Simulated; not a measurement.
Sm V, configuration [Kr] 4d10 4f4.25 5s2 5p5.75 (fractional occupations, a model configuration). Calculated with a radial shooting solver on a logarithmic mesh with Libxc functionals: scalar-relativistic Kohn-Sham, PW91, spin-unpolarised, spherical densities, point nucleus.

Unscreened Slater integrals over Kohn-Sham orbitals (cm^-1).

F0(4f,4f): 236920
F2(4f,4f): 113020
F4(4f,4f): 70972
F6(4f,4f): 51074
F0(4f,5p): 154040
F2(4f,5p): 54869
G2(4f,5p): 28058
G4(4f,5p): 22008
F0(4f,5s): 169850
G3(4f,5s): 32316
F0(4f,4d): 262590
F2(4f,4d): 126280
F4(4f,4d): 80681
G1(4f,4d): 148840
G3(4f,4d): 93504
G5(4f,4d): 66125
F0(5p,5p): 129230
F2(5p,5p): 70214
F0(5p,5s): 136850
G1(5p,5s): 92450
F0(5p,4d): 160640
F2(5p,4d): 46714
G1(5p,4d): 13164
G3(5p,4d): 12906
F0(5s,5s): 146510
F0(5s,4d): 178670
G2(5s,4d): 19390
F0(4d,4d): 297550
F2(4d,4d): 151470
F4(4d,4d): 101410

Derived for the open shells (J is the average intra-shell exchange parameter used in DFT+U). 4f: F4/F2 = 0.628, F6/F2 = 0.452, J = (286 F2 + 195 F4 + 250 F6)/6435 = 9158 cm^-1. 5p: J = F2/5 = 14040 cm^-1.

Cost: the run behind this took 0.28 s (wall time) on one thread (processor not recorded).
